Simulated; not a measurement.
Total energies of Mo2(OMe)6 (C6H18Mo2O6) from the program at PBE-D4/def2-SVP, gas phase (1 Eh = 27.2114 eV = 2625.5 kJ/mol). The reference geometry is relaxed at r2SCAN-D4/def2-SVP.

```xyz
32

Mo   -1.354   -0.302    0.261
O    -2.262    1.304   -0.138
C    -1.956    2.526   -0.757
O    -1.265   -0.729    2.104
C    -0.271   -0.790    3.090
O    -1.720   -1.765   -0.874
C    -1.081   -2.421   -1.938
Mo    0.740    0.191   -0.251
O     1.697   -1.398    0.126
C     1.418   -2.674    0.641
O     0.470    0.588   -2.106
C     1.572    0.977   -2.897
O     1.152    1.667    0.859
C     0.514    2.416    1.860
H    -2.121    2.459   -1.846
H    -2.613    3.316   -0.351
H    -0.903    2.822   -0.588
H     0.729   -0.519    2.699
H    -0.214   -1.812    3.507
H    -0.517   -0.100    3.918
H    -1.397   -3.479   -1.957
H     0.021   -2.383   -1.846
H    -1.359   -1.956   -2.900
H     0.331   -2.846    0.759
H     1.901   -2.800    1.626
H     1.823   -3.447   -0.036
H     1.396    1.982   -3.320
H     2.526    1.012   -2.330
H     1.705    0.269   -3.734
H    -0.560    2.161    1.950
H     0.599    3.493    1.631
H     0.999    2.237    2.836
```

```
                state   geometry  energy (Eh)
     charge 0 singlet  reference   -826.20095
     charge 1 doublet  reference   -825.93305
    charge -1 doublet  reference   -826.17854
free Mo atom (septet)          –    -68.10157
free O atom (triplet)          –    -74.91467
free C atom (triplet)          –    -37.75124
free H atom (doublet)          –     -0.49863
```

In the def2 sets Mo takes a core potential; there is no spin–orbit coupling.

Task: Work out the vertical ionisation energy to the doublet.

Result: E(charge 1 doublet) − E(charge 0 singlet) = -825.93305 − (-826.20095) = 0.26790 Eh = 7.29 eV. For comparison, −ε of the highest occupied level is 4.81 eV at this level, 2.48 eV less.

Task: Work out the vertical electron affinity, to the doublet.

Result: E(charge 0 singlet) − E(charge -1 doublet) = -826.20095 − (-826.17854) = -0.02241 Eh = -0.61 eV; negative, so the extra electron isn't bound. The basis lacks diffuse functions, which makes affinities too small.

Task: Give the fundamental gap IE − EA, the Mulliken electronegativity (IE + EA)/2 and the hardness (IE − EA)/2.

Result: From the values in Eh: IE − EA = 0.26790 − (-0.02241) = 0.29031 Eh = 7.90 eV; (IE + EA)/2 = 3.34 eV; (IE − EA)/2 = 3.95 eV. The HOMO–LUMO gap of the same run is 3.16 eV, 4.74 eV smaller than the fundamental gap.

Task: What is the binding energy per atom against free atoms?

Result: Atoms: 2 × (-68.10157) + 6 × (-74.91467) + 6 × (-37.75124) + 18 × (-0.49863) = -821.17394 Eh. Binding: -821.17394 − (-826.20095) = 5.02701 Eh = 136.79 eV, or 4.27 eV for each of 32 atoms (no zero-point energy, no counterpoise term).

The restricted singlet is unstable towards broken spin symmetry in Hartree–Fock (as tested in another run); at PBE-D4/def2-SVP this wasn't settled. At PBE-D4/def2-SVP the highest occupied level of the charge -1 doublet lies above zero (up to 2.92 eV). By energy differences it is unbound by 0.61 eV (vertical, to the charge 0 singlet, at PBE-D4/def2-SVP) and held by the finite basis. At PBE-D4/def2-SVP the gap within one spin of the charge -1 doublet nearly closes, so an electron or hole may be smeared out by delocalisation error.

Timing: 3 timed runs behind this (PBE-D4/def2-SVP single point; inputs of 32 atoms) took 4.2 to 23 s of wall time each, on 4 threads of AMD EPYC 9R45. Launch command: `dft run in.yaml --threads 4 --pin off --events-out ev --progress --plain --max-ram 6963MiB`. The hosts were shared, so the times are rough. The program was a development build.
